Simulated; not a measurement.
Program: an electronic-structure code. Geometries: PBE0-D4/def2-TZVP. ΔE: electronic, gas phase. CBS: MP2 limit from def2 TZ/QZ plus the TZ coupled-cluster correction, frozen cores. This one scheme is used for every species. DFT in def2-TZVPP. B3LYP here is the variant with VWN-RPA as its local correlation; programs differ in this. For Se outer-core shells are correlated without core-valence functions, which leaves a few kJ/mol of doubt a bond. Scalar relativity is left out up to krypton. Each species was taken in one conformer, which may not be the lowest.

Consider the formal exchange of groups at the Al–Se bond: `[F][AlH][SeH]` + `BC` → `C[BH][AlH][F]` + H₂Se.

| level | ΔE (kcal/mol) | difference from CCSD(T)/CBS |
| --- | --- | --- |
| B3LYP-D4 | 36.4 | -1.2 |
| BHLYP-D4 | 38.1 | 0.5 |
| PBE | 34.6 | -3.0 |
| revPBE | 34.5 | -3.1 |
| B3LYP | 36.3 | -1.3 |
| r2SCANh | 38.0 | 0.4 |
| LC-ωPBE | 35.9 | -1.7 |
| CCSD/def2-SVP | 34.9 | -2.7 |
| CCSD(T)/def2-SVP | 34.8 | -2.8 |
| HF/def2-QZVPP | 39.2 | 1.6 |
| CCSD(T)/CBS | 37.6 | 0 |

Q: What do rigid-rotor, harmonic-oscillator terms from PBE0-D4/def2-TZVP frequencies (298.15 K, 1 bar) make of the CCSD(T)/CBS value? (Best estimate.)

A: Computed: ΔZPE = -1.6 kcal/mol, ΔH = +36.5 kcal/mol, ΔS = 2 J/(mol·K), ΔG = +36.4 kcal/mol.

Largest T1 diagnostic among the species: 0.012.

At CCSD(T), def2-SVP lies −2.8 kcal/mol from the extrapolated value and def2-TZVPP −0.8 kcal/mol. From BLYP to BHLYP (50 % exact exchange), in def2-TZVPP and without D4, ΔE moves by +2.7 kcal/mol. Leaving LDA and LC-ωPBE aside and taking each functional with its dispersion term where it has one, the values, not all of them listed here, spread over 3.8 kcal/mol, from revPBE-D4 to r2SCAN0-D4.

CCSD(T)/CBS has its own doubt, a few kJ/mol and more with outer-core shells, so smaller differences from it don't rank the levels.

Wall-clock times of runs on species here (3 to 9 atoms): CCSD(T)/def2-SVP single point (4 runs), 0.51 to 1.9 s each; BHLYP-D4/def2-TZVPP single point (4 runs), 0.55 to 2.4 s each; PBE-D4/def2-TZVPP single point (4 runs), 0.8 to 2.1 s each; B3LYP-D4/def2-TZVPP single point (4 runs), 0.81 to 3.4 s each; PBE0-D4/def2-TZVP relaxation (4 runs), 3.7 to 34 s each; PBE0-D4/def2-TZVP vibrational analysis (4 runs), 4.5 to 88 s each. They ran on 2 threads of AMD EPYC 7R13 or Arm Neoverse V2 (where recorded). Some hosts were shared, and the program was a development build.
